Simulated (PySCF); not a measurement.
Ranking problems on computed properties.

Species are written as SMILES; each is one conformer at its optimised geometry, gas phase, non-relativistic unless stated; the electronic structure was computed with PySCF and density fitting.

Dipoles, sizes and rotational constants follow the conformer. The torsions of the flexible species, by atom-mapped SMILES:
- `[CH3:1][O:2][c:3]1[cH:4][cH:5][s:6][cH:7]1`: C1–O2–C3–C4 179°
- `[CH2:1]=[CH:2][c:3]1[n:4][n:5][c:6]([CH:7]2[CH2:8][CH2:9]2)[o:10]1`: C1–C2–C3–N4 2°, N5–C6–C7–C8 -36°
- `[CH3:1][S:2][c:3]1[cH:4][cH:5][c:6]([CH3:7])[p:8][cH:9]1`: C1–S2–C3–C4 180°
- `[CH:1]#[C:2][P@@H:3](=[O:4])[C:5]#[C:6][P:7]([CH3:8])[CH2:9][CH3:10]`: C6–P7–C9–C10 72°
- `[CH3:1][CH:2]([CH3:3])[CH2:4][P@H:5](=[S:6])[CH2:7][SiH3:8]`: C1–C2–C4–P5 -62°, C2–C4–P5–S6 -44°, C4–P5–C7–Si8 -171°
- `[F:1][CH:2]([F:3])[C:4]1([S-:5])[CH2:6][CH2:7]1`: F1–C2–C4–S5 -107°
- `[CH3:1][S:2][c:3]1[cH:4][cH:5][cH:6][o:7]1`: C1–S2–C3–C4 180°
- `[CH3:1][CH2:2][P:3]([CH3:4])[C:5]([F:6])([F:7])[C:8]([F:9])([F:10])[F:11]`: C1–C2–P3–C4 79°, C2–P3–C5–F6 61°, P3–C5–C8–F9 72°
- `[CH2:1]=[CH:2][CH2:3][n:4]1[n:5][cH:6][cH:7][c:8]1[CH:9]=[O:10]`: C1–C2–C3–N4 120°, C2–C3–N4–N5 91°, C7–C8–C9–O10 177°
- `[CH3:1][C:2]([CH3:3])=[P:4][c:5]1[cH:6][cH:7][s:8][cH:9]1`: C2–P4–C5–C6 -68°

The conformers of `C#CCP1(=S)CC=CC1` aren't listed.

Question: Rank by HOMO energy, lowest first (PBE0/pcSseg-1 at GFN2-xTB geometries).
A. `C#CCP1(CC=CC1)=S`
B. `C=Cc1nnc(C2CC2)o1`
C. `CSC1=CP=C(C)C=C1`
D. `COc1ccsc1`

Answer: B (-6.82 eV), A (-6.51 eV), D (-6.35 eV), C (-6.17 eV).

Question: Rank by smallest rotational constant, highest first (GFN2-xTB).
A. `CP(CC)C(C(F)(F)F)(F)F`
B. `FC(F)C1([S-])CC1`
C. `CSc1ccco1`
D. `c1(n(ncc1)CC=C)C=O`
E. `CC(C)C[P@H](=S)C[SiH3]`
F. `C=Cc1nnc(o1)C1CC1`
G. `C#C[P@@H](=O)C#CP(C)CC`

Answer: B (1.480 GHz), C (1.282 GHz), D (0.857 GHz), F (0.659 GHz), A (0.594 GHz), E (0.512 GHz), G (0.387 GHz).

Q: Give the two extremes of that set in cm⁻¹.

A: `C#C[P@@H](=O)C#CP(C)CC`: 0.0129 cm⁻¹; `FC(F)C1([S-])CC1`: 0.0494 cm⁻¹.

Question: Rank by dipole moment, lowest first (PBE0/pcSseg-1 at GFN2-xTB geometries).
A. `n1c(C=C)oc(C2CC2)n1`
B. `CSC1=CC=CO1`
C. `FC(P(C)CC)(C(F)(F)F)F`
D. `C=CCn1nccc1C=O`
E. `S(C)c1ccc(pc1)C`
F. `CC(C)C[P@H](=S)C[SiH3]`

Answer: E (0.46 D), B (1.12 D), D (1.42 D), C (2.73 D), A (3.05 D), F (4.11 D).

Question: Rank by HOMO–LUMO gap, lowest first (PBE0/pcSseg-1 at GFN2-xTB geometries).
A. `CC(C)C[P@H](=S)C[SiH3]`
B. `CC(C)=PC1=CSC=C1`
C. `CSc1ccc(C)pc1`
D. `C(c1nnc(o1)C1CC1)=C`
E. `S=P1(CC=CC1)CC#C`
F. `C=CCN1N=CC=C1C=O`
G. `CSc1ccco1`

Answer: C (4.73 eV), B (5.19 eV), D (5.44 eV), F (5.81 eV), G (6.11 eV), E (6.62 eV), A (6.93 eV).

Timing: 11 timed runs behind this (PBE0/pcSseg-1 NMR shielding; inputs of 12 to 23 atoms) needed 17 s to 2.4 min of wall time each (median 58 s), on one thread of Arm Neoverse N1 or Arm Neoverse V1 (where recorded). Some hosts were shared, so the times are rough.
